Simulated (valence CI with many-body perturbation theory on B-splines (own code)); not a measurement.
The numbers below are computed, except where a source is named.
## Sensitivity of CI+MBPT for Au58+

Level of theory: valence CI with perturbative core correlation (CI+MBPT): three valence electrons over a frozen Dirac-Fock core [Ar], radial functions for each j: 6 s, 6 p, 5 d, 5 f, 1 g, with the one-electron correlation potential Σ1 (screened to all orders), the two-electron term Σ2, the three-electron term Σ3, Breit, model QED; selected single and double excitations, second order for the rest, scaled by the run's own slope (own B-spline code, finite nucleus).

The last digits are not significant, and no measured levels were compared; by estimate large intervals hold to a few tenths of a per cent, small ones and those within an open d or f shell to about a per cent. The list stops below the first excitations out of the core. Only levels of the ground parity were solved; by the run's estimate the other parity begins above the list, which can be wrong where configurations are misplaced.

The reference run has the lowest level (3d3/2^3) J=3/2 and an ionisation energy of 5994.89 eV. Its largest variational space holds 2182 state functions.

Levels are named by their leading jj configuration (3d3/2^4 stands for four electrons in 3d with j = 3/2), which in mixed levels can hold well under half, so a name can repeat and another be missing. Letters in brackets count levels of one name in rising energy.

Changed runs:
A. selection threshold (hartree) 2e-08 → 2e-07; factor on the speed of light 1 → 10; QED terms on → off
B. correlating orbitals by l 3 3 3 3 1 → 4 4 3 0 0; core polarisation of operators on → off
C. lowest core n in screening and Σ2 1 → 2
D. factor on the speed of light 1 → 1.1 (bad on purpose)

Excitation energies of the reference run in cm⁻¹, and shifts in cm⁻¹:

```tsv
Level	Reference	A	B	C	D
(3d3/2^2 3d5/2) J=5/2 [a]	739325	-736550	-806	+0.1	-143261
(3d3/2^2 3d5/2) J=3/2	793443	-671808	-294	+1.0	-142400
(3d3/2^2 3d5/2) J=9/2	824085		-352	+0.8	-139980
(3d3/2^2 3d5/2) J=7/2	828395		-314	+0.9	-143123
(3d3/2^2 3d5/2) J=1/2	841063	-720559	+99	+1.4	-142722
(3d3/2^2 3d5/2) J=5/2 [b]	1052690		+1377	+3.2	-148501
(3d3/2 3d5/2^2) J=7/2 [a]	1553370		-847	+0.6	-284903
(3d3/2 3d5/2^2) J=9/2	1594610		-695	+0.9	-285154
(3d3/2 3d5/2^2) J=3/2 [a]	1642050		-64	+1.3	-287265
(3d3/2 3d5/2^2) J=1/2	1668150	-1496641	+221	+1.7	-287287
(3d3/2 3d5/2^2) J=11/2	1676230	-1490059	-223	+1.6	-283133
(3d3/2 3d5/2^2) J=5/2 [a]	1678100	-1490295	+78	+2.4	-284105
Ionisation energy (eV)	5994.89	-73.25	-0.26	+0.00018	-14.13
```

A blank means that the level has no clear partner in that run.

Timing: 5 timed runs behind this took 14 to 19 s of wall time each (median 17 s), on one thread of Arm Neoverse V1. The hosts were shared with other jobs, which can slow a run.
